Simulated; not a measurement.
Reactions of C2H8GaNOS (`C[N](C)[Ga]([OH])[SH]`).

Isolated molecules relaxed with PBE0-D4/def2-TZVP; ΔE leaves out vibrations. CCSD(T)/CBS adds triple-zeta CCSD(T) − MP2 to the extrapolated MP2 energy (def2 sets, frozen cores). This one scheme is used for every species, atoms too. DFT in def2-TZVPP. Open shells (•) are unrestricted, without spin–orbit coupling. Spin–orbit coupling would lower the free atoms: a little for C, O, S; clearly for Ga. For Ga outer-core shells are correlated without core-valence functions, so the limit isn't a true one: a few kJ/mol of doubt a bond, and 10 to 20 or more in all where bonds break to atoms. Scalar relativity is left out up to krypton. One conformer a species, not always the lowest.

```csv
reaction,r2SCAN-D4 (kJ/mol),CCSD(T)/CBS(def2) (kJ/mol)
`C[N](C)[Ga]([OH])[SH]` + NH₃ → `C[N](C)[Ga]([NH2])[SH]` + H₂O,27,19
`C[N](C)[Ga]([OH])[SH]` + CH₃OH → `C[O][Ga]([OH])[SH]` + `CNC`,-22,-15
`C[N](C)[Ga]([OH])[SH]` + H–F → `[OH][Ga]([F])[SH]` + `CNC`,-57,-40
`C[N](C)[Ga]([OH])[SH]` + H₂S → `[OH][Ga]([SH])[SH]` + `CNC`,-57,-49
`C[N](C)[Ga]([OH])[SH]` + H–F → `C[N](C)[Ga]([OH])[F]` + H₂S,-2,6
`C[N](C)[Ga]([OH])[SH]` + HCl → `[OH][Ga]([SH])[Cl]` + `CNC`,-88,-77
`C[N](C)[Ga]([OH])[SH]` + H₂O → `[OH][Ga]([OH])[SH]` + `CNC`,-26,-15
`C[N](C)[Ga]([OH])[SH]` + NH₃ → `C[N](C)[Ga]([NH2])[OH]` + H₂S,65,59
`C[N](C)[Ga]([OH])[SH]` → 2 C• + Ga• + 8 H• + N• + O• + S•,4986,4995
`C[N](C)[Ga]([OH])[SH]` + HCl → `C[N](C)[Ga]([OH])[Cl]` + H₂S,-36,-34
```

Largest T1 diagnostic: 0.014, for `[OH][Ga]([F])[SH]`.

Wall times of runs on species here (2 to 15 atoms): PBE0-D4/def2-TZVPP single point (17 runs), 0.15 to 11 s each on 2 threads, plus one NVIDIA H100 GPU for 5 of the runs; PBE0-D4/def2-TZVP relaxation (17 runs), 0.6 to 85 s each on 2 threads, plus one NVIDIA H100 GPU for 6 of the runs. The processor was AMD EPYC 7R13 (where recorded). Some hosts and some GPUs were shared, and the program was a development build.
